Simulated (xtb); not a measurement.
Here is a job for xtb, on chlorobenzene in a triplet state (its ground state is a singlet).
```
$ xtb mol.xyz --gfn 2 --uhf 2 --gbsa methanol --json

# file mol.xyz
12

Cl     1.83420093     0.13297747     0.85980151
C      0.69519421     0.06386758    -0.51905163
C     -0.15472342     1.24542738    -0.54799587
C     -1.46579958     1.11262529    -0.20666758
C     -2.03896329    -0.16252941    -0.03304804
C     -1.27092044    -1.32427420    -0.24550767
C      0.04373298    -1.23620462    -0.58754892
H      0.28836736     2.20789803    -0.74877237
H     -2.09914331     1.98670807    -0.14628794
H     -3.09818260    -0.25014280     0.14937375
H     -1.75718645    -2.28934981    -0.21444114
H      0.63360642    -2.10920265    -0.81757972
```

Q: What does this run give for the total energy, partial charges in atom order, dipole moment?

A: 
* **total energy**: -19.798310 Ha
* **partial charges in atom order**: Cl1 -0.17, C2 0.03, C3 -0.03, C4 -0.03, C5 -0.03, C6 -0.03, C7 -0.03, H8 0.06, H9 0.06, H10 0.06, H11 0.06, H12 0.06
* **dipole moment**: 2.26 D
